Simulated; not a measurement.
Np68+, 25 electrons, occupied as [Ar] 3d7.

All-electron calculation, scalar-relativistic Kohn-Sham, SCAN, spin-polarised, spherical densities, finite nucleus; open shells are filled with parallel spins first (spin-orbit coupling, left out, can overturn this in heavy ions); meta-GGA in the generalised Kohn-Sham scheme; Fermi nuclear charge, rms radius 5.7436 fm. Program: a radial shooting solver on a logarithmic mesh with Libxc functionals.

Energy parts (eV):
total: -655440.11
kinetic: 792719.95
electron-nucleus: -1524827.17
Hartree: 84750.20
exchange-correlation: -8083.09

Orbitals (lengths in bohr, moments of r in powers of bohr):
1s up: occ. 1; eigenvalue (eV) -124050.4; <r^4> 1.850e-07; <r^2> 0.0002539; <r> 0.01344
1s down: occ. 1; eigenvalue (eV) -124049.7; <r^4> 1.850e-07; <r^2> 0.0002539; <r> 0.01343
2s up: occ. 1; eigenvalue (eV) -27202.08; <r^4> 0.00002472; <r^2> 0.003757; <r> 0.05618
2s down: occ. 1; eigenvalue (eV) -27183.41; <r^4> 0.00002467; <r^2> 0.003753; <r> 0.05615
2p up: occ. 3; eigenvalue (eV) -23355.51; <r^4> 0.00002256; <r^2> 0.003367; <r> 0.05243
2p down: occ. 3; eigenvalue (eV) -23338.54; <r^4> 0.00002250; <r^2> 0.003363; <r> 0.05239
3s up: occ. 1; eigenvalue (eV) -10107.19; <r^4> 0.0007658; <r^2> 0.02271; <r> 0.1410
3s down: occ. 1; eigenvalue (eV) -10079.07; <r^4> 0.0007698; <r^2> 0.02277; <r> 0.1411
3p up: occ. 3; eigenvalue (eV) -9014.168; <r^4> 0.0008758; <r^2> 0.02391; <r> 0.1437
3p down: occ. 3; eigenvalue (eV) -8987.006; <r^4> 0.0008810; <r^2> 0.02398; <r> 0.1439
3d up: occ. 5; eigenvalue (eV) -8163.222; <r^4> 0.0006307; <r^2> 0.01940; <r> 0.1295
3d down: occ. 2; eigenvalue (eV) -8130.374; <r^4> 0.0006359; <r^2> 0.01947; <r> 0.1297

The highest occupied level is 3d down at -8130.4 eV. Spin moment in Bohr magnetons: 3. The spin density at the nucleus is -137.9 e/bohr^3 (1s -53.8, 2s -553.4, 3s 469.4). The electron density at the nucleus is 7.408e+06 e/bohr^3 (large components only). Summed over all electrons, <r^2> = 0.3533 bohr^2, which gives a Langevin (diamagnetic) susceptibility term of -0.28 x 10^-6 cm^3/mol.

Empty levels of this run are not shown, since the potential may be unsettled where no density lies.

Timing: the calculation behind this took 0.15 s of wall time on one thread (processor not recorded).
